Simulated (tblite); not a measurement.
Parent: `[CH3:1][C@@H:2]1[CH2:3][CH2:4][C@H:5]2[SiH2:6][O:7][SiH2:8][C@@H:9]12` with C1–C2–C3–C4 -163°, C2–C3–C4–C5 43°, C3–C4–C5–Si6 -150°, C4–C5–Si6–O7 115°, C6H14OSi2.

The geometries are computed with GFN2-xTB (gas phase). One conformer each, not checked by frequencies here.

```
coordinate of the parent    value
                   C1–C2  1.521 Å
                   C2–C3  1.530 Å
                   C3–C4  1.524 Å
                   C4–C5  1.536 Å
                  C5–Si6  1.912 Å
                  Si6–O7  1.637 Å
                  O7–Si8  1.638 Å
                  Si8–C9  1.911 Å
                   C2–C9  1.542 Å
                   C5–C9  1.559 Å
                C1–C2–C3   114.0°
                C1–C2–C9   112.6°
                C3–C2–C9   104.0°
                C2–C3–C4   102.6°
                C3–C4–C5   103.9°
               C4–C5–Si6   115.2°
                C4–C5–C9   105.0°
               Si6–C5–C9   109.7°
               C5–Si6–O7    99.8°
              Si6–O7–Si8   120.8°
               O7–Si8–C9    99.9°
               C2–C9–Si8   115.3°
                C2–C9–C5   106.0°
               C5–C9–Si8   109.6°
```

**Question.** How does the shared frame change in `[SiH3:1][C@@H:2]1[CH2:3][CH2:4][C@@H:5]2[SiH2:6][O:7][SiH2:8][C@H:9]12` with Si1–C2–C3–C4 -162°, C2–C3–C4–C5 13°, C3–C4–C5–Si6 130°, C4–C5–Si6–O7 -92°, C5H14OSi3? Atoms pair as C2 = C2, C3 = C3, C4 = C4, C5 = C5, Si6 = Si6, O7 = O7, Si8 = Si8, C9 = C9 (parent first).

**Answer.** 
```csv
parent,relative,value in the relative,change
C2–C3,C2–C3,1.529 Å,-0.001
C3–C4,C3–C4,1.540 Å,+0.016
C4–C5,C4–C5,1.544 Å,+0.008
C5–Si6,C5–Si6,1.909 Å,-0.003
Si6–O7,Si6–O7,1.638 Å,+0.001
O7–Si8,O7–Si8,1.640 Å,+0.002
Si8–C9,Si8–C9,1.913 Å,+0.002
C2–C9,C2–C9,1.529 Å,-0.013
C5–C9,C5–C9,1.547 Å,-0.012
C3–C2–C9,C3–C2–C9,102.6°,-1.4
C2–C3–C4,C2–C3–C4,105.4°,+2.8
C3–C4–C5,C3–C4–C5,106.6°,+2.7
C4–C5–Si6,C4–C5–Si6,114.2°,-1.0
C4–C5–C9,C4–C5–C9,104.2°,-0.8
Si6–C5–C9,Si6–C5–C9,107.6°,-2.1
C5–Si6–O7,C5–Si6–O7,98.6°,-1.2
Si6–O7–Si8,Si6–O7–Si8,119.9°,-0.9
O7–Si8–C9,O7–Si8–C9,98.6°,-1.3
C2–C9–Si8,C2–C9–Si8,118.9°,+3.6
C2–C9–C5,C2–C9–C5,103.2°,-2.8
C5–C9–Si8,C5–C9–Si8,106.7°,-2.9
```

Of the parent's bonds, C3–C4 changes most (+0.016 Å). Bonds of the relative outside the shared frame: Si1–C2 1.897 Å. Point group C1 → C1.

**Question.** How does the shared frame change in `[CH3:1][C:2]1=[CH:3][CH2:4][C@@H:5]2[SiH2:6][O:7][SiH2:8][C@H:9]12` with C2–C3–C4–C5 -12°, C3–C4–C5–Si6 138°, C4–C5–Si6–O7 -100°, C5–Si6–O7–Si8 -5°, C6H12OSi2? Atoms pair as C1 = C1, C2 = C2, C3 = C3, C4 = C4, C5 = C5, Si6 = Si6, O7 = O7, Si8 = Si8, C9 = C9 (parent first).

**Answer.** 
```tsv
parent	relative	value in the relative	change
C1–C2	C1–C2	1.490 Å	-0.031
C2–C3	C2=C3	1.325 Å	-0.205
C3–C4	C3–C4	1.500 Å	-0.024
C4–C5	C4–C5	1.544 Å	+0.008
C5–Si6	C5–Si6	1.910 Å	-0.002
Si6–O7	Si6–O7	1.640 Å	+0.003
O7–Si8	O7–Si8	1.637 Å	-0.001
Si8–C9	Si8–C9	1.920 Å	+0.009
C2–C9	C2–C9	1.500 Å	-0.042
C5–C9	C5–C9	1.553 Å	-0.006
C1–C2–C3	C1–C2–C3	128.0°	+14.0
C1–C2–C9	C1–C2–C9	120.4°	+7.8
C3–C2–C9	C3–C2–C9	111.6°	+7.6
C2–C3–C4	C2–C3–C4	112.3°	+9.7
C3–C4–C5	C3–C4–C5	103.9°	0.0
C4–C5–Si6	C4–C5–Si6	114.6°	-0.6
C4–C5–C9	C4–C5–C9	104.3°	-0.7
Si6–C5–C9	Si6–C5–C9	108.8°	-0.9
C5–Si6–O7	C5–Si6–O7	99.2°	-0.6
Si6–O7–Si8	Si6–O7–Si8	120.6°	-0.2
O7–Si8–C9	O7–Si8–C9	99.1°	-0.8
C2–C9–Si8	C2–C9–Si8	113.9°	-1.4
C2–C9–C5	C2–C9–C5	104.0°	-2.0
C5–C9–Si8	C5–C9–Si8	108.4°	-1.2
```

Of the parent's bonds, C2–C3 changes most (-0.205 Å). Point group C1 → C1.

**Question.** How does the shared frame change in `[CH3:1][C@@H:2]1[C:3](=[O:4])[CH2:5][C@H:6]2[SiH2:7][O:8][SiH2:9][C@@H:10]12` with C1–C2–C3–O4 42°, C2–C3–C5–C6 -10°, C3–C5–C6–Si7 -89°, C5–C6–Si7–O8 141°, C6H12O2Si2? Atoms pair as C1 = C1, C2 = C2, C3 = C3, C4 = C5, C5 = C6, Si6 = Si7, O7 = O8, Si8 = Si9, C9 = C10 (parent first).

**Answer.** 
```csv
parent,relative,value in the relative,change
C1–C2,C1–C2,1.523 Å,+0.002
C2–C3,C2–C3,1.520 Å,-0.010
C3–C4,C3–C5,1.511 Å,-0.013
C4–C5,C5–C6,1.527 Å,-0.009
C5–Si6,C6–Si7,1.916 Å,+0.004
Si6–O7,Si7–O8,1.639 Å,+0.002
O7–Si8,O8–Si9,1.640 Å,+0.002
Si8–C9,Si9–C10,1.911 Å,0.000
C2–C9,C2–C10,1.533 Å,-0.009
C5–C9,C6–C10,1.546 Å,-0.013
C1–C2–C3,C1–C2–C3,112.4°,-1.6
C1–C2–C9,C1–C2–C10,115.0°,+2.4
C3–C2–C9,C3–C2–C10,105.6°,+1.6
C2–C3–C4,C2–C3–C5,108.6°,+6.0
C3–C4–C5,C3–C5–C6,105.5°,+1.6
C4–C5–Si6,C5–C6–Si7,116.6°,+1.4
C4–C5–C9,C5–C6–C10,104.7°,-0.3
Si6–C5–C9,Si7–C6–C10,106.6°,-3.1
C5–Si6–O7,C6–Si7–O8,98.3°,-1.5
Si6–O7–Si8,Si7–O8–Si9,120.4°,-0.4
O7–Si8–C9,O8–Si9–C10,97.9°,-2.0
C2–C9–Si8,C2–C10–Si9,113.0°,-2.3
C2–C9–C5,C2–C10–C6,103.5°,-2.5
C5–C9–Si8,C6–C10–Si9,107.6°,-2.0
```

Of the parent's bonds, C3–C4 and C5–C9 change most and about equally (-0.013 Å). Bonds of the relative outside the shared frame: C3=O4 1.203 Å. Point group C1 → C1.

**Question.** How does the shared frame change in `[CH2:1]=[C:2]1[CH2:3][CH2:4][C@@H:5]2[SiH2:6][O:7][SiH2:8][C@H:9]12` with C1–C2–C3–C4 -165°, C2–C3–C4–C5 -33°, C3–C4–C5–Si6 155°, C4–C5–Si6–O7 -91°, C6H12OSi2? Atoms pair as C1 = C1, C2 = C2, C3 = C3, C4 = C4, C5 = C5, Si6 = Si6, O7 = O7, Si8 = Si8, C9 = C9 (parent first).

**Answer.** 
```csv
parent,relative,value in the relative,change
C1–C2,C1=C2,1.322 Å,-0.199
C2–C3,C2–C3,1.505 Å,-0.025
C3–C4,C3–C4,1.528 Å,+0.004
C4–C5,C4–C5,1.533 Å,-0.003
C5–Si6,C5–Si6,1.908 Å,-0.004
Si6–O7,Si6–O7,1.640 Å,+0.003
O7–Si8,O7–Si8,1.639 Å,+0.001
Si8–C9,Si8–C9,1.920 Å,+0.009
C2–C9,C2–C9,1.498 Å,-0.044
C5–C9,C5–C9,1.544 Å,-0.015
C1–C2–C3,C1–C2–C3,125.4°,+11.4
C1–C2–C9,C1–C2–C9,125.5°,+12.9
C3–C2–C9,C3–C2–C9,109.0°,+5.0
C2–C3–C4,C2–C3–C4,104.2°,+1.6
C3–C4–C5,C3–C4–C5,104.0°,+0.1
C4–C5–Si6,C4–C5–Si6,113.7°,-1.5
C4–C5–C9,C4–C5–C9,102.4°,-2.6
Si6–C5–C9,Si6–C5–C9,108.4°,-1.3
C5–Si6–O7,C5–Si6–O7,98.3°,-1.5
Si6–O7–Si8,Si6–O7–Si8,120.5°,-0.3
O7–Si8–C9,O7–Si8–C9,98.6°,-1.3
C2–C9–Si8,C2–C9–Si8,114.7°,-0.6
C2–C9–C5,C2–C9–C5,105.5°,-0.5
C5–C9–Si8,C5–C9–Si8,107.3°,-2.3
```

Of the parent's bonds, C1–C2 changes most (-0.199 Å). Point group C1 → C1.

**Question.** How does the shared frame change in `[CH3:1][C:2]1=[C:3]2[SiH2:4][O:5][SiH2:6][C@H:7]2[CH2:8][CH2:9]1` with C2–C3–Si4–O5 149°, C3–Si4–O5–Si6 2°, Si4–O5–Si6–C7 10°, O5–Si6–C7–C8 -138°, C6H12OSi2? Atoms pair as C1 = C1, C2 = C2, C3 = C9, C4 = C8, C5 = C7, Si6 = Si6, O7 = O5, Si8 = Si4, C9 = C3 (parent first).

**Answer.** 
```tsv
parent	relative	value in the relative	change
C1–C2	C1–C2	1.488 Å	-0.033
C2–C3	C2–C9	1.510 Å	-0.020
C3–C4	C9–C8	1.537 Å	+0.013
C4–C5	C8–C7	1.535 Å	-0.001
C5–Si6	C7–Si6	1.909 Å	-0.003
Si6–O7	Si6–O5	1.636 Å	-0.001
O7–Si8	O5–Si4	1.650 Å	+0.012
Si8–C9	Si4–C3	1.870 Å	-0.041
C2–C9	C2=C3	1.331 Å	-0.211
C5–C9	C7–C3	1.520 Å	-0.039
C1–C2–C3	C1–C2–C9	121.0°	+7.0
C1–C2–C9	C1–C2–C3	127.7°	+15.1
C3–C2–C9	C9–C2–C3	111.3°	+7.3
C2–C3–C4	C2–C9–C8	103.2°	+0.6
C3–C4–C5	C9–C8–C7	104.2°	+0.3
C4–C5–Si6	C8–C7–Si6	122.3°	+7.1
C4–C5–C9	C8–C7–C3	103.1°	-1.9
Si6–C5–C9	Si6–C7–C3	105.5°	-4.2
C5–Si6–O7	C7–Si6–O5	98.9°	-0.9
Si6–O7–Si8	Si6–O5–Si4	120.8°	0.0
O7–Si8–C9	O5–Si4–C3	96.6°	-3.3
C2–C9–Si8	C2–C3–Si4	135.3°	+20.0
C2–C9–C5	C2–C3–C7	110.9°	+4.9
C5–C9–Si8	C7–C3–Si4	112.7°	+3.1
```

Of the parent's bonds, C2–C9 changes most (-0.211 Å). Point group C1 → C1.

Cost: 6 timed runs behind this (GFN2-xTB geometry optimisation; inputs of 21 to 23 atoms) took 1.9 to 5.3 s of wall time each (median 3.2 s), on one thread of Intel Xeon at 2.5 GHz or Intel Xeon at 2.7 GHz. The hosts were shared with other jobs, which can slow a run.
